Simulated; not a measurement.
A set of 12 reactions (redistribution), with CCSD(T)/CBS values in kJ/mol:

```json
{"reaction": "`C=[C](I)[In]([OH])[Cl]` + `C[CH2][AlH2]` → `[CH3][In]([OH])[Cl]` + `C=C(I)[CH2][AlH2]`", "ΔE": "-44.1"}
{"reaction": "`C[SiH2][B](N)[AlH2]` + `BBN` → `BB[SiH2]C` + `N[B](N)[AlH2]`", "ΔE": "28.0"}
{"reaction": "`N=[CH][AlH2]` + `C[O][AlH2]` → `[CH3][AlH2]` + `N=C[O][AlH2]`", "ΔE": "-90.7"}
{"reaction": "`BCS[SiH](F)Cl` + `C[SiH2][GeH2][F]` → `C[SiH2][SiH](F)Cl` + `BC[S][GeH2][F]`", "ΔE": "53.4"}
{"reaction": "`N[BH][SnH3]` + `N=CC[SiH2][SiH3]` → `N=C[CH2][SnH3]` + `NB[SiH2][SiH3]`", "ΔE": "12.8"}
{"reaction": "`N[Si](N)([SiH3])[SiH3]` + `C[O][Ga]([NH2])[Cl]` → `[NH2][Ga]([Cl])[O][SiH3]` + `C[Si](N)(N)[SiH3]`", "ΔE": "-212.9"}
{"reaction": "`C[O][Al]([NH2])[SiH3]` + `[AlH2][SiH2]S` → `[NH2][AlH][SiH3]` + `C[O][AlH][SiH2]S`", "ΔE": "-10.3"}
{"reaction": "`F[Si]([SiH3])([SiH3])Cl` + `O=C=[N][GaH][Cl]` → `F[SiH]([SiH3])[SiH3]` + `O=C=[N][Ga]([Cl])[Cl]`", "ΔE": "4.1"}
{"reaction": "`B[Si](C)(F)S` + `BOC1CO1` → `BC1CO1` + `BO[Si](C)(F)S`", "ΔE": "-194.1"}
{"reaction": "`O[Si](O)(F)[SiH3]` + `C[SiH2]C(F)F` → `FC(F)[SiH2][SiH3]` + `C[Si](O)(O)F`", "ΔE": "-23.3"}
{"reaction": "`[SH][GaH2]` + `FC([SiH3])[SiH2]S` → `[SiH3][GaH][SH]` + `FC[SiH2]S`", "ΔE": "-35.7"}
{"reaction": "`[OH][GeH2][CH2][SiH](O)F` + `O[Si@@H](Cl)[Si@@H](O)Cl` → `O[Si@H](Cl)[Si@@H](O)F` + `[OH][GeH2][CH2][SiH](O)Cl`", "ΔE": "12.8"}
```

Computed with an electronic-structure code on PBE0-D4/def2-TZVP structures; ΔE is electronic, products minus reactants. CBS: MP2 limit from def2 TZ/QZ plus the TZ coupled-cluster correction, frozen cores. This one scheme is used for every species. Functionals use def2-TZVPP. B3LYP here is the variant with VWN-RPA as its local correlation; programs differ in this. Elements past krypton have def2 core potentials. For Ga, Ge, I, In, Sn outer-core shells are correlated without core-valence functions, which leaves a few kJ/mol of doubt a bond. Scalar relativity is left out up to krypton. One conformer a species, not always the lowest. Close contacts that the SMILES don't draw, and that count in the energies: Al···I 2.94 Å in `C=C(I)[CH2][AlH2]`; S···B 2.11 Å in `BCS[SiH](F)Cl`; S···B 2.10 Å in `B[Si](C)(F)S`.

Task: Give the mean, mean absolute and largest difference (level minus CCSD(T)/CBS, kJ/mol) for: r2SCAN-D4, PBE0-D4, B3LYP-D4, ωB97M-V, B2PLYP, PBE, B3LYP, HF/def2-TZVPP, MP2/def2-TZVPP, CCSD/def2-TZVPP, SCS-MP2/def2-QZVPP, HF/CBS(def2), MP2/CBS(def2), CCSD/CBS(def2). (An estimate is asked.)

Result: the program gave:
```json
{"level": "r2SCAN-D4", "mean": "-0.4", "mean absolute": "6.6", "largest": "20.1"}
{"level": "PBE0-D4", "mean": "2.4", "mean absolute": "7.3", "largest": "30.4"}
{"level": "B3LYP-D4", "mean": "0.5", "mean absolute": "3.1", "largest": "10.5"}
{"level": "ωB97M-V", "mean": "1.1", "mean absolute": "3.1", "largest": "7.9"}
{"level": "B2PLYP", "mean": "-0.9", "mean absolute": "2.0", "largest": "-7.3"}
{"level": "PBE", "mean": "4.3", "mean absolute": "11.6", "largest": "49.5"}
{"level": "B3LYP", "mean": "-0.6", "mean absolute": "4.5", "largest": "-14.7"}
{"level": "HF/def2-TZVPP", "mean": "-8.4", "mean absolute": "15.3", "largest": "-56.5"}
{"level": "MP2/def2-TZVPP", "mean": "-1.0", "mean absolute": "3.6", "largest": "-12.0"}
{"level": "CCSD/def2-TZVPP", "mean": "-1.1", "mean absolute": "3.3", "largest": "-9.1"}
{"level": "SCS-MP2/def2-QZVPP", "mean": "-1.3", "mean absolute": "3.5", "largest": "-11.8"}
{"level": "HF/CBS(def2)", "mean": "-8.6", "mean absolute": "15.8", "largest": "-59.2"}
{"level": "MP2/CBS(def2)", "mean": "-1.4", "mean absolute": "4.3", "largest": "-13.5"}
{"level": "CCSD/CBS(def2)", "mean": "-1.5", "mean absolute": "2.9", "largest": "-10.3"}
```

The largest T1 diagnostic in the set is 0.015, for `O=C=[N][GaH][Cl]` (customary mark 0.02).

CCSD(T)/CBS is a level of theory with its own doubt, and the functionals carry their triple-zeta basis error, so these figures describe this set and don't rank the functionals.

Wall-clock times of runs on species here (5 to 15 atoms): PBE0-D4/def2-TZVPP single point (48 runs), 0.9 to 10 s each on 2 to 4 threads, plus one NVIDIA H100 GPU for 7 of the runs; r2SCAN-D4/def2-TZVPP single point (48 runs), 1.4 to 9.1 s each on 2 to 4 threads, plus one NVIDIA H100 GPU for 7 of the runs; wB97M-V/def2-TZVPP single point (48 runs), 3 to 28 s each on 2 to 4 threads, plus one NVIDIA H100 GPU for 7 of the runs; MP2/def2-QZVPP single point (46 runs), 3.5 to 38 s each on 2 to 4 threads, plus one NVIDIA H100 GPU for 9 of the runs; CCSD(T)/def2-TZVPP single point (48 runs), 3.8 s to 14 min each on 2 to 4 threads, plus one NVIDIA H100 GPU for 10 of the runs; CCSD(T)/def2-QZVPP single point (2 runs), 20 s to 6.2 min each on 2 threads, plus one NVIDIA H100 GPU for one of the runs. They ran on various AMD EPYC, Arm Neoverse and Intel Xeon processors (where recorded). Some hosts and some GPUs were shared with other jobs. The program was a development build.
